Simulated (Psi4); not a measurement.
disilylmethane (CH₈Si₂), singlet, at a GFN2-xTB geometry.

The Psi4 input:
```
memory 2 GB

molecule mol {
0 1
Si    1.469501    0.675243   -0.004315
C     0.249959   -0.773362   -0.140745
Si   -1.582865   -0.324499    0.068147
H     2.839701    0.182994   -0.185178
H     1.181014    1.668952   -1.040543
H     1.358676    1.297376    1.316715
H     0.513805   -1.524899    0.604684
H     0.384534   -1.254531   -1.110514
H    -1.982528    0.632796   -0.965442
H    -1.804865    0.261220    1.391816
H    -2.402995   -1.534148   -0.060719
}

set {
  basis cc-pvdz
  reference rhf
  freeze_core true
  mp2_type conv
  scf_type pk
  puream true
  d_convergence 1e-8
}

energy('mp2')
print_variables()
```

Question: What total energy does MP2/cc-pVDZ (Psi4 1.11) give?

Answer: -620.7426 Eh

Question: What number of basis functions does MP2/cc-pVDZ give?

Answer: 90

Question: Estimate the nuclear repulsion energy that MP2/cc-pVDZ returns for this input.

Answer: 150.4499 Eh

Question: Give the MP2 correlation energy at the level MP2/cc-pVDZ.

Answer: -0.3587 Eh
